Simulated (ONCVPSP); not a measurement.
Cutoff test, samarium (Sm), ONCV

* Element: samarium
* Generator: ONCVPSP 4.0.1
* Type: optimised norm-conserving Vanderbilt (ONCV)
* Functional: PBEsol
* Relativity: scalar-relativistic
* Frozen core: [Xe]
* Valence charge: 8
* Reference configuration: 4f6 6s1.5 6p0.5
* Partial waves: 6s: rc 3.45 bohr, ncon 4, nbas 7, qcut 1.5 1/bohr, 2 projectors, debl 0.7 Ha; 6p: rc 3.65 bohr, ncon 3, nbas 8, qcut 2 1/bohr, 2 projectors, debl 1.3 Ha; d scattering state at 0.37 Ha: rc 3.70 bohr, ncon 4, nbas 9, qcut 2.5 1/bohr, 1 projector; 4f: rc 1.55 bohr, ncon 3, nbas 7, qcut 9.5 1/bohr, 2 projectors, debl 2.2 Ha
* Local potential: polynomial inside 1.25 bohr (lpopt 5, dvloc0 0 Ha)
* Core correction: Teter function, parameters optimised by the program

In the d channel the program set the typed energies aside and used -0.081 Ha.

Problem. For each optimised wave give the share of its norm inside rc, the residual kinetic energy above qcut (Ha) and the cutoffs (Ha) for errors of 10, 1, 0.1 and 0.01 mHa per electron.

Solution.

| wave | norm inside rc | residual KE | 10 mHa | 1 mHa | 0.1 mHa | 0.01 mHa |
| --- | --- | --- | --- | --- | --- | --- |
| 6s | 0.318 | 4.3e-03 | 0.8 | 2.8 | 8.3 | 10.2 |
| s projector 2 | 0.324 | 1.2e-01 | 2.8 | 6.6 | 12.9 | 16.6 |
| 6p | 0.125 | 2.1e-05 | 0.3 | 0.8 | 1.6 | 6.2 |
| p projector 2 | 0.210 | 5.5e-02 | 3.1 | 6.6 | 15.9 | 31.9 |
| d projector 1 | 0.697 | 6.0e-03 | 2.9 | 10.6 | 21.9 | 27.5 |
| 4f | 0.851 | 3.4e-04 | 37.4 | 42.7 | 94.3 | not reached |
| f projector 2 | 0.096 | 1.0e-03 | 38.5 | 45.1 | 111.8 | 184.7 |

The occupied waves need 43 Ha and 94 Ha for 1 and 0.1 mHa. Note: ghosts flagged at negative energy: s at -162.4 eV, p at -76.3 eV; GHOST(+) flagged for s at 13.3 eV, p at 46.1 eV, d at 344.6 eV, d at 554.6 eV. A true bound ghost makes a file unfit for plane-wave use. Tests left out (the all-electron energies of this program are off by 10 to 40 meV for near-neutral 4f atoms).

Timing: the ONCVPSP run behind this needed 15 s on one thread (processor not recorded). Launch command: `oncvpsp.x < Sm.dat > Sm.out`.
